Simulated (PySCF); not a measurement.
Solvent effects on NMR parameters

Geometry:
```tsv
atom	x (Å)	y (Å)	z (Å)
C1	2.863	0.046	-0.431
C2	1.864	0.069	0.724
Si3	0.209	-0.692	0.288
C4	-0.744	0.253	-1.057
C5	-2.247	0.133	-0.723
Si6	-2.381	0.100	1.169
O7	-0.882	-0.545	1.564
H8	2.494	0.614	-1.301
H9	3.062	-0.982	-0.776
H10	3.831	0.485	-0.145
H11	1.674	1.103	1.059
H12	2.268	-0.466	1.600
H13	0.387	-2.140	-0.055
H14	-0.424	1.309	-0.992
H15	-0.516	-0.079	-2.082
H16	-2.850	0.926	-1.195
H17	-2.645	-0.827	-1.098
H18	-2.528	1.461	1.770
H19	-3.480	-0.773	1.675
```

GIAO PBE0/pcSseg-1 in PySCF 2.14.0 with density-fitted response routines on one PBE0-D3(BJ)/def2-SVP conformer, non-relativistic, equivalent nuclei averaged. Solvents enter as an IEF-PCM continuum (methanol with ε = 32.6, acetonitrile with ε = 35.7) around the gas-phase geometry. Shifts are referred to TMS computed in the same medium.

Gas phase, δ in ppm: C2 10.2, C4 9.3, C5 8.3, C1 6.4, Si3 22.9, Si6 0.1, H19 5.07, H18 4.91, H13 4.88, H15 1.08, H12 1.08, H16 1.00, H17 0.95, H8/H9/H10 0.91. Dipole moment 1.72 D.

Question: How does each δ change in the continuum?

Answer: 
```
    atoms                                                   environment  Δδ, methanol  Δδ, acetonitrile
       C2                                          sp3 CH2 bonded to Si          +0.4              +0.4
       C4                                          sp3 CH2 bonded to Si          +0.4              +0.5
       C5                                          sp3 CH2 bonded to Si          +0.6              +0.6
       C1                                                 methyl carbon          +0.2              +0.2
      Si3             silicon bonded to 2 C, O, H, in a 5-membered ring          +2.2              +2.2
      Si6             silicon bonded to C, O, 2 H, in a 5-membered ring          +1.6              +1.6
      H19    hydrogen on a silicon bonded to C, O, in a 5-membered ring         -0.07             -0.07
      H18    hydrogen on a silicon bonded to C, O, in a 5-membered ring         -0.07             -0.07
      H13  hydrogen on a silicon bonded to 2 C, O, in a 5-membered ring         -0.11             -0.11
      H15                           hydrogen on an sp3 CH2 bonded to Si         +0.10             +0.10
      H12                           hydrogen on an sp3 CH2 bonded to Si         -0.02             -0.02
      H16                           hydrogen on an sp3 CH2 bonded to Si         +0.13             +0.13
      H17                           hydrogen on an sp3 CH2 bonded to Si         +0.14             +0.14
H8/H9/H10                                   hydrogen on a methyl carbon         +0.03             +0.03
```

Changes are relative to the gas phase. The dipole moment becomes 2.30 D in methanol, 2.30 D in acetonitrile.

Question: Which of the listed nuclei move most (in ppm), and what does the model miss? (N and O are left out, as their reference compounds move with the solvent too.)

Answer: Si3 (silicon bonded to 2 C, O, H, in a 5-membered ring, +2.2 ppm) in acetonitrile. A continuum only polarises the solute; specific hydrogen bonds, the anisotropy of aromatic solvents and changes of geometry or conformer are outside it.

Timing: 3 timed runs behind this (PBE0/pcSseg-1 NMR shielding; inputs of 19 atoms) took 21 to 23 s of wall time each, on one thread of Arm Neoverse V2. The hosts were shared, so the times are rough.
